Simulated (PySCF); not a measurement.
**Po⁺: excitation energy**

Po⁺ [Xe] 4f14 5d10 6s2 6p3 (4S) → Po⁺ [Xe] 4f14 5d10 6s1 6p3 6d1 (6D), as a difference of total energies. Computed with PySCF 2.14 in aug-cc-pVQZ-PP with ECP60MDF, with a scalar-relativistic core potential. Correlated levels: valence: 5s2 5p6 5d10 frozen. The calculations carry no spin-orbit coupling.

```
           method  excitation energy (eV)
              UHF                  17.942
              LDA                  20.799
              PBE                  20.275
             PBE0                  19.980
           r2SCAN                  19.999
             BLYP                  20.641
             TPSS                  20.166
             PW91                  20.318
           B2PLYP                  19.952
    MP2 (valence)                  18.902
SCS-MP2 (valence)                  19.253
```

Question: How much does correlation contribute at MP2 (valence)?

Answer: 18.902 − (17.942) = 0.960 eV, measured against UHF.

Spin-orbit coupling is strong in these open shells (close to jj coupling). The scalar numbers leave it out and a first-order estimate fails, so it can dominate the gap to the real levels.

The upper state lies above the first ionisation limit.

The promoted electron is Rydberg-like, and one or two diffuse shells describe it only roughly, which tends to raise the upper state.
